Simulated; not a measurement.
A set of 12 reactions (redistribution), with CCSD(T)/CBS values in kJ/mol:

| reaction | ΔE |
| --- | --- |
| `F[SiH2]C#[C][GeH3]` + `C[Se][SiH2]Cl` → `C[Se][GeH3]` + `F[SiH2]C#C[SiH2]Cl` | -4.8 |
| `CS[SiH](N)O` + `F[SiH2]O[SiH2]Cl` → `CS[SiH](N)F` + `O[SiH2]O[SiH2]Cl` | -6.9 |
| `[GeH3][CH]1N=CO1` + `C[SiH2]C(F)Br` → `F[CH]([GeH3])Br` + `C[SiH2]C1N=CO1` | 4.7 |
| `B[SiH](C)[SiH3]` + `[F][GeH2][O][SiH3]` → `C[SiH]([SiH3])[SiH3]` + `B[O][GeH2][F]` | -62.2 |
| `B[TeH]` + `N=C([SiH3])S[SiH3]` → `BSC(=N)[SiH3]` + `[SiH3][TeH]` | -27.6 |
| `OB(F)[SiH2]S` + `C[SiH2][AlH][CH2]Cl` → `FB(CCl)[SiH2]S` + `C[SiH2][AlH][OH]` | 11.8 |
| `[CH3][Ga]([F])[F]` + `[F][SnH2][F]` → `[F][Ga]([F])[F]` + `[CH3][SnH2][F]` | 20.7 |
| `[OH][GaH][CH2][SiH3]` + `O=[CH][GaH2]` → `[OH][GaH][GaH2]` + `O=CC[SiH3]` | -46.6 |
| `O[SiH2]PS` + `[OH][Al]([SH])[SH]` → `O[SiH2]PO` + `[SH][Al]([SH])[SH]` | 59.2 |
| `[SiH3]C1BN1` + `OBOCO` → `OCOB[SiH3]` + `OC1BN1` | 214.7 |
| `[OH][Ti]([F])([Cl])[Cl]` + `S[Si]S` → `[OH][Ti]([F])([SH])[Cl]` + `S[Si]Cl` | 21.6 |
| `C[SiH2]N[SiH](O)O` + `[CH3][SbH][SH]` → `C[SiH2][SbH][SH]` + `CN[SiH](O)O` | 88.7 |

Program: an electronic-structure code. Geometries: PBE0-D4/def2-TZVP. ΔE: electronic, gas phase. CBS: MP2 limit from def2 TZ/QZ plus the TZ coupled-cluster correction, frozen cores. This one scheme is used for every species. DFT in def2-TZVPP. B3LYP here is the variant with VWN-RPA as its local correlation; programs differ in this. def2 core potentials past Kr. For Br, Ga, Ge, Sb, Se, Sn, Te, Ti outer-core shells are correlated without core-valence functions, which leaves a few kJ/mol of doubt a bond. Scalar relativity is left out up to krypton. Each species was taken in one conformer, which may not be the lowest. Close contacts that the SMILES don't draw, and that count in the energies: Cl···Al 2.46 Å in `C[SiH2][AlH][CH2]Cl`.

(1) Give the mean, mean absolute and largest difference (level minus CCSD(T)/CBS, kJ/mol) for: r2SCAN-D4, ωB97M-V, B2PLYP, PBE, r2SCAN, PBE0, B3LYP, HF/def2-TZVPP, MP2/def2-TZVPP, SCS-MP2/def2-TZVPP, HF/def2-QZVPP, MP2/def2-QZVPP, HF/CBS(def2), MP2/CBS(def2). (Best estimate.)

The largest T1 diagnostic in the set is 0.025, for `[OH][Ti]([F])([SH])[Cl]` (customary mark 0.02).

CCSD(T)/CBS is a level of theory with its own doubt, and the functionals carry their triple-zeta basis error, so these figures describe this set and don't rank the functionals.

Answers

(1) Computed: 
```csv
level,mean,mean absolute,largest
r2SCAN-D4,-1.0,2.9,5.7
ωB97M-V,-1.6,2.4,-6.3
B2PLYP,-1.5,2.1,-5.8
PBE,-4.6,6.8,-17.7
r2SCAN,-1.0,2.9,5.8
PBE0,-4.1,5.9,-14.1
B3LYP,-2.8,3.5,-11.1
HF/def2-TZVPP,-1.4,8.1,-17.2
MP2/def2-TZVPP,0.4,3.8,-18.1
SCS-MP2/def2-TZVPP,-0.3,3.3,-16.9
HF/def2-QZVPP,-1.0,8.4,-16.5
MP2/def2-QZVPP,1.3,3.4,12.2
HF/CBS(def2),-0.9,8.4,-16.5
MP2/CBS(def2),1.8,3.0,12.6
```

Wall times of runs on species here (4 to 15 atoms): PBE0-D4/def2-TZVPP single point (48 runs), 0.35 to 13 s each on 2 to 4 threads, plus one NVIDIA H100 GPU for one of the runs; B97M-V/def2-TZVPP single point (34 runs), 0.9 to 28 s each on 2 to 4 threads; wB97M-V/def2-TZVPP single point (48 runs), 1.2 to 25 s each on 2 to 4 threads, plus one NVIDIA H100 GPU for one of the runs; PBE0-D4/def2-TZVP relaxation (48 runs), 2.1 s to 2.4 min each on 2 to 4 threads, plus one NVIDIA H100 GPU for 3 of the runs; CCSD(T)/def2-TZVPP single point (48 runs), 1.2 s to 25 min each on 2 to 4 threads, plus one NVIDIA H100 GPU for 4 of the runs; CCSD(T)/def2-QZVPP single point (3 runs), 6.5 s to 11 min each on 2 to 4 threads. They ran on various AMD EPYC, Arm Neoverse and Intel Xeon processors (where recorded). Some hosts and some GPUs were shared, and the program was a development build.
